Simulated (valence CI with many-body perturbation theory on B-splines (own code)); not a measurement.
Values are calculated unless marked as measured or tabulated.
**From CI to CI+MBPT in No⁷¹⁺**

Level of theory: configuration interaction combined with many-body perturbation theory (CI+MBPT): three valence electrons over a frozen Dirac-Fock core [Ar] 3d10, radial functions for each j: 11 s, 11 p, 9 d, 7 f, 5 g, 2 h, 1 i, with the one-electron correlation potential Σ1 (screened to all orders), the two-electron term Σ2, the three-electron term Σ3, Breit, model QED; selected single and double excitations, second order for the rest (own B-spline code, finite nucleus).

No measured spectrum was set against this ion. As an estimate, large intervals hold to a few tenths of a per cent, small ones and those within an open d or f shell to about a per cent.

Each rung adds one term. CI alone is the Dirac-Coulomb CI over the frozen core; QED comes last and gives the full result, which names the levels. Energies are above (4s^2 4p1/2) J=1/2 on the same rung, in × 10³ cm⁻¹.

Levels are named by their leading jj configuration (3d3/2^4 stands for four electrons in 3d with j = 3/2), which in mixed levels can hold well under half, so a name can repeat and another be missing. Letters in brackets count levels of one name in rising energy.

| Level | CI alone | Σ1 | Σ2 | Σ3 | Breit | QED | Full |
| --- | --- | --- | --- | --- | --- | --- | --- |
| (4s 4p1/2^2) J=1/2 | 1453.7 | -1.98 | -0.56 | +0.08 | +33.88 | -35.90 | 1449.2 |
| (4s^2 4p3/2) J=3/2 | 4555.3 | +5.42 | +2.36 | +0.03 | -48.42 | +0.93 | 4515.6 |
| (4s 4p1/2 4p3/2) J=3/2 [a] | 5817.8 | +3.42 | +7.00 | +0.24 | -15.27 | -34.68 | 5778.5 |
| (4s 4p1/2 4p3/2) J=5/2 | 5937.1 | +3.44 | +4.00 | +0.17 | -17.62 | -34.63 | 5892.4 |
| (4s 4p1/2 4p3/2) J=3/2 [b] | 6084.8 | +3.38 | -0.71 | +0.07 | -17.65 | -33.63 | 6036.2 |
| (4s 4p1/2 4p3/2) J=1/2 | 6109.8 | +3.47 | -4.21 | +0.08 | -15.28 | -34.75 | 6059.1 |
| (4s^2 4d3/2) J=3/2 | 6742.3 | +2.05 | -6.55 | +0.03 | -51.14 | -10.65 | 6676.0 |
| (4p1/2^2 4p3/2) J=3/2 | 7530.6 | +1.41 | -2.33 | +0.18 | +15.65 | -68.96 | 7476.5 |
| (4s^2 4d5/2) J=5/2 | 7604.8 | +3.97 | -4.41 | +0.05 | -66.46 | -7.66 | 7530.3 |
| (4s 4p1/2 4d3/2) J=3/2 [a] | 7887.1 | -0.04 | +4.98 | +0.29 | -18.50 | -45.47 | 7828.4 |
| (4s 4p1/2 4d3/2) J=5/2 | 8001.7 | -0.03 | +2.59 | +0.21 | -21.09 | -45.07 | 7938.3 |
| (4s 4p1/2 4d3/2) J=1/2 | 8173.3 | 0.00 | -5.77 | +0.08 | -18.60 | -45.08 | 8103.9 |
| (4s 4p1/2 4d3/2) J=3/2 [b] | 8208.6 | +0.07 | -6.22 | +0.03 | -18.54 | -45.79 | 8138.2 |
| (4s 4p1/2 4d5/2) J=5/2 [a] | 8881.7 | +1.96 | +0.32 | +0.20 | -33.24 | -43.11 | 8807.9 |
| (4s 4p1/2 4d5/2) J=7/2 | 8976.2 | +2.01 | -1.74 | +0.21 | -36.52 | -42.82 | 8897.3 |
| (4s 4p1/2 4d5/2) J=5/2 [b] | 9049.5 | +1.98 | -2.85 | 0.00 | -34.21 | -43.13 | 8971.3 |
| (4s 4p1/2 4d5/2) J=3/2 | 9069.2 | +1.97 | -5.09 | +0.07 | -31.96 | -43.61 | 8990.6 |
| (4p1/2^2 4d3/2) J=3/2 | 9555.0 | -1.99 | -1.85 | +0.18 | +14.90 | -80.70 | 9485.6 |
| (4s^2 4f5/2) J=5/2 | 9792.9 | +3.23 | -4.20 | -0.24 | -73.73 | -9.87 | 9708.1 |

The middle columns are the shifts that each term adds.

Problem. How does the ionisation energy move along the ladder, and which term matters most?

Solution. CI alone 5863.5, + Σ1 5866.0, + Σ2 5866.3, + Σ3 5866.2, + Breit 5854.8, + QED 5853.9 eV. The largest step is Breit, -11.4 eV. NIST lists 5850 ± 60 eV (theoretical).

Run time: the calculation behind this took 2 min of wall time on one thread of Arm Neoverse V1. The host was shared, so the time is rough.
